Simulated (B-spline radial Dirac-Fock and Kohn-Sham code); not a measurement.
**Auger decay of the N3 hole in At⁵⁺**

System: astatine as At⁵⁺ in the configuration [Xe] 4f14 5d10 6s2.

Level of theory: a relativistic independent-particle model: LDA orbitals of the hole state, radiative multipoles to third order, Auger rates from the Coulomb interaction with a continuum orbital, Dirac-Fock energies; a radial B-spline solver. Kinetic energies are configuration averages from the vacuum level; the two-hole energies are estimated from single-hole states.

```csv
transition,kinetic energy (eV),width (meV),share (%)
N3-N5O2,17.10,1090,13.8
N3-N4O3,20.91,476,6.0
N3-N5O3,48.52,1310,16.6
N3-N4O4,100.9,144,1.8
N3-N4O5,104.9,235,3.0
N3-N5O4,128.0,1030,13.0
N3-N5O5,132.6,1230,15.6
N3-N4P1,139.8,34.0,0.4
N3-N5P1,167.2,186,2.4
N3-N6N7,249.9,91.0,1.2
N3-N7N7,257.1,48.2,0.6
N3-N6O1,262.4,70.9,0.9
N3-N7O1,268.6,160,2.0
N3-N6O2,315.6,38.2,0.5
N3-N7O2,321.6,135,1.7
N3-N6O3,346.6,468,5.9
N3-N7O3,353.0,570,7.2
N3-O1O3,358.3,39.7,0.5
N3-O2O3,409.1,43.6,0.6
N3-N6O5,430.6,74.0,0.9
N3-N7O5,437.0,93.3,1.2
N3-O3O3,439.1,56.8,0.7
N3-O3O4,517.8,60.9,0.8
N3-O3O5,523.0,82.0,1.0
```

Coster-Kronig rates are the weakest part of this model and often come out 1.5 to 2.5 times too large. The listed channels hold 99 % of the non-radiative rate. Summed by principal shells, of 7.88 eV in all: NNO 90.8 %, NOO 4.0 %, NNP 3.2 %, NNN 1.9 %.

Values without a named source are computed, but for edge energies of neutral atoms, which are taken from tables.
